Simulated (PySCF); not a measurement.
Zn(Et)(OH) (C₂H₆OZn), SMILES [OH][Zn][CH2]C. Atoms are numbered in the order given.

```xyz
10

Zn     0.2795     0.1533     0.3537
C     -0.0894    -0.9584    -1.1977
C     -1.4600    -0.7384    -1.8536
H      0.0139    -2.0115    -0.8780
H      0.7165    -0.7908    -1.9349
H     -1.5812     0.2955    -2.2173
H     -2.2880    -0.9341    -1.1525
H     -1.6074    -1.4051    -2.7219
O      0.6029     1.0550     1.8589
H      0.8341     1.9868     1.7317
```
Charge 0, spin multiplicity 1.

The structure is a stationary point at TPSSh-D3(BJ)/def2-SVP. The isomer is the one that the SMILES or the coordinates give; other isomers of the formula were not compared. Other conformers were not sampled.

Method: PySCF with ωB97X/def2-TZVP.

ESP charges are fitted to the potential on shells at 1.4 to 2.0 van der Waals radii. Atomic charges (e):

```tsv
atom	meta-Löwdin	Mulliken	IAO	ESP fit
Zn1	1.15	0.50	1.28	0.67
C2	-0.65	-0.34	?	-0.37
C3	-0.31	-0.37	-0.40	0.01
H4	0.10	0.11	?	0.08
H5	0.10	0.11	?	0.03
H6	0.10	0.11	0.13	-0.01
H7	0.10	0.11	0.13	0.00
H8	0.10	0.11	0.13	0.03
O9	-1.03	-0.66	-1.11	-0.79
H10	0.33	0.31	?	0.35
```

Question: Complete the blanks. (The exact figures need the calculation; the answer reports its results.)

Answer: 
- C2, IAO: -0.77
- H4, IAO: 0.13
- H5, IAO: 0.13
- H10, IAO: 0.34
